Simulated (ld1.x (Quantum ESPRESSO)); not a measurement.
# lutetium: PAW pseudisation with PBE, fully relativistic reference atom.

* Element: lutetium (Lu)
* Generator: ld1.x (Quantum ESPRESSO) 7.5
* Type: PAW
* Functional: PBE
* Relativity: fully relativistic
* Frozen core: [Kr] 4d10 5s2
* Valence charge: 23
* Reference configuration: 4f14 5p6 5d1 6s2 6p0
* Partial waves: 6s (bound): rcut 2.20, rcutus 2.55 bohr; 6s channel at 0.3 Ry: rcut 2.20, rcutus 2.55 bohr; 5p (bound): rcut 1.85, rcutus 2.20 bohr; 6p (bound, empty): rcut 1.85, rcutus 2.20 bohr; 5d (bound): rcut 1.75, rcutus 2.25 bohr; 5d channel at 0.95 Ry: rcut 1.75, rcutus 2.25 bohr; 4f (bound): rcut 1.05, rcutus 1.15 bohr; 4f channel at 0.25 Ry: rcut 1.05, rcutus 1.15 bohr
* Local potential: all-electron potential smoothed inside 2.40 bohr (lloc = -1)
* Core correction: Bessel-smoothed model core inside 0.60 bohr
* Augmentation charge: BESSEL, radius 0.90 bohr

Open shells are filled in proportion to 2j + 1 (rel_dist='average').

All-electron outer shells of the reference configuration (PBE, scalar-relativistic, ld1.x):

```json
{"shell": "4d", "level (eV)": "-191.92", "outermost node (bohr)": "0.23", "outermost maximum (bohr)": "0.48"}
{"shell": "5s", "level (eV)": "-61.06", "outermost node (bohr)": "0.57", "outermost maximum (bohr)": "1.04"}
{"shell": "5p", "level (eV)": "-31.66", "outermost node (bohr)": "0.61", "outermost maximum (bohr)": "1.19"}
{"shell": "4f", "level (eV)": "-9.62", "outermost node (bohr)": "–", "outermost maximum (bohr)": "0.47"}
{"shell": "6s", "level (eV)": "-4.66", "outermost node (bohr)": "1.41", "outermost maximum (bohr)": "3.08"}
{"shell": "5d", "level (eV)": "-1.75", "outermost node (bohr)": "0.68", "outermost maximum (bohr)": "1.84"}
{"shell": "6p", "level (eV)": "-1.34", "outermost node (bohr)": "1.73", "outermost maximum (bohr)": "4.26"}
```

Task: Does this generation succeed?

Result: No. ld1.x (Quantum ESPRESSO) 7.5 stopped with "run_pseudo: Errors in PS-KS equation": the pseudo-atom solver did not find the valence states with the expected number of nodes, which is the usual sign of a ghost state. Before that it printed "Warning: n=1, l=0 expected 0 nodes, found 1".

The run behind this lasted 1.7 s of wall time on one thread (processor not recorded).
